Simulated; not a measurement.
Valence configurations of Pa3+ (all share [Rn]). Method: Dirac Kohn-Sham, PBE, spin-unpolarised, spherical densities, point nucleus; open shells fill j = l - 1/2 first; computed with a radial shooting solver on a logarithmic mesh with Libxc functionals. Energies are relative to 5f2; eigenvalues in eV.

valence          E (eV)  e(5f5/2)  e(6d3/2)  e(7p1/2)  e(7s1/2)
5f2               0.000   -24.389         -         -         -
5f1.5 6d0.5       1.284   -26.013   -22.974         -         -
5f1 6d1           3.049   -27.702   -23.668         -         -
5f1.5 7p0.5       4.142   -27.338         -   -18.050         -
5f1 7s1           4.661   -29.613         -         -   -23.190
5f1 6d0.5 7p0.5   6.104   -29.054   -24.621   -18.353         -
5f1 7p1           9.314   -30.411         -   -18.998         -
6d0.5 7s1.5      11.648         -   -27.077         -   -24.480
7s2              12.988         -         -         -   -24.981
7p2              22.985         -         -   -20.827         -

NIST lists [Rn] 5f2 as the ground configuration; this level of theory agrees among the configurations tried. The energies are those of spherical spin-averaged densities, not of single terms.

Timing: 10 timed runs behind this took 0.26 to 0.31 s of wall time each (median 0.29 s), on one thread (processor not recorded).
